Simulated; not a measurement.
Consider the ligand exchange at a Zn–C bond: `C[CH2][ZnH]` + `C[SiH2]O` → `C[SiH2][O][ZnH]` + `CC`.

Gas-phase electronic energies from the program, PBE0-D4/def2-TZVP geometries. CCSD(T)/CBS adds triple-zeta CCSD(T) − MP2 to the extrapolated MP2 energy (def2 sets, frozen cores). This one scheme is used for every species. DFT in def2-TZVPP. Scalar relativity is left out up to krypton. Each species was taken in one conformer, which may not be the lowest.

| level | ΔE (kJ/mol) |
| --- | --- |
| LDA (SPW92) | -96.4 |
| B97M-V | -115.2 |
| r2SCANh-D4 | -111.3 |
| ωB97M-V | -106.9 |
| PBE-QIDH | -110.2 |
| CCSD/def2-SVP | -127.7 |
| MP2/def2-QZVPP | -112.5 |
| HF/CBS(def2) | -135.2 |

(1) What does CCSD(T)/CBS give? (An estimate is asked.)

Largest T1 diagnostic among the species: 0.015.

Results:

(1) Computed: -112.2 kJ/mol. The listed levels differ from it by 15.8, -3.0, 0.9, 5.3, 2.0, -15.5, -0.3, -23.0 kJ/mol.

From PBE to PBE0 (25 % exact exchange), in def2-TZVPP and without D4, ΔE moves by −4.5 kJ/mol. Leaving LDA and LC-ωPBE aside and taking each functional with its dispersion term where it has one, the values, not all of them listed here, spread over 20.8 kJ/mol, from BHLYP-D4 to revPBE-D4. At CCSD(T), def2-SVP lies −13.1 kJ/mol from the extrapolated value and def2-TZVPP +0.2 kJ/mol.

Wall times of runs on species here (8 to 10 atoms): revPBE-D4/def2-TZVPP single point (4 runs), 0.6 to 3.1 s each on 2 to 4 threads; CCSD(T)/def2-QZVPP single point (2 runs), 12 s to 4.8 min each on 2 threads, plus one NVIDIA H100 GPU for one of the runs. They ran on AMD EPYC 7R13 or Arm Neoverse V2 (where recorded). Some hosts and some GPUs were shared, so the times are rough. The program was a development build.
